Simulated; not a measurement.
Reactions of `F[SiH2]OBS`.

Isolated molecules relaxed with PBE0-D4/def2-TZVP; ΔE leaves out vibrations. CBS: MP2 limit from def2 TZ/QZ plus the TZ coupled-cluster correction, frozen cores. This one scheme is used for every species. Functionals use def2-TZVPP. Each species was taken in one conformer, which may not be the lowest.

```csv
reaction,CCSD(T)/CBS(def2) (eV)
`F[SiH2]OBS` + PH₃ → `F[SiH2]P` + `OBS`,?
`F[SiH2]OBS` + `CC(C)[SiH2]Cl` → `F[SiH2][SiH2]Cl` + `CC(C)OBS`,1.85
`F[SiH2]OBS` + `O[SiH](O)F` → `O[SiH](F)O[SiH2]F` + `OBS`,-0.20
`F[SiH2]OBS` + `BS` → `BSBS` + `O[SiH2]F`,0.62
`F[SiH2]OBS` + `C#CF` → `FBS` + `C#CO[SiH2]F`,-0.49
`F[SiH2]OBS` + `N[SiH](O)F` → `O[SiH](F)NBS` + `O[SiH2]F`,0.09
`F[SiH2]OBS` + `BNC` → `BN(C)[SiH2]F` + `OBS`,0.56
`F[SiH2]OBS` + `C=C[SiH2][AlH2]` → `[SiH3]OBS` + `C=C(F)[SiH2][AlH2]`,?
`F[SiH2]OBS` + `[CH3][Al]([CH3])[Cl]` → `[CH3][Al]([Cl])[BH]S` + `CO[SiH2]F`,2.42
`F[SiH2]OBS` + `OC(O)F` → `OC(F)O[SiH2]F` + `OBS`,?
```

Problem. Fill in the missing values. (Estimate.)

Solution. The program gave: `F[SiH2]OBS` + PH₃ → `F[SiH2]P` + `OBS`: +0.95 eV; `F[SiH2]OBS` + `C=C[SiH2][AlH2]` → `[SiH3]OBS` + `C=C(F)[SiH2][AlH2]`: +2.39 eV; `F[SiH2]OBS` + `OC(O)F` → `OC(F)O[SiH2]F` + `OBS`: -0.02 eV.

Largest T1 diagnostic: 0.015, for `BSBS`.

Wall-clock times of runs on species here: PBE0-D4/def2-TZVP vibrational analysis (21 runs), 8 s to 4.3 min each. They ran on 2 to 4 threads of various AMD EPYC, Arm Neoverse and Intel Xeon processors (where recorded). Some shared hosts; development build.
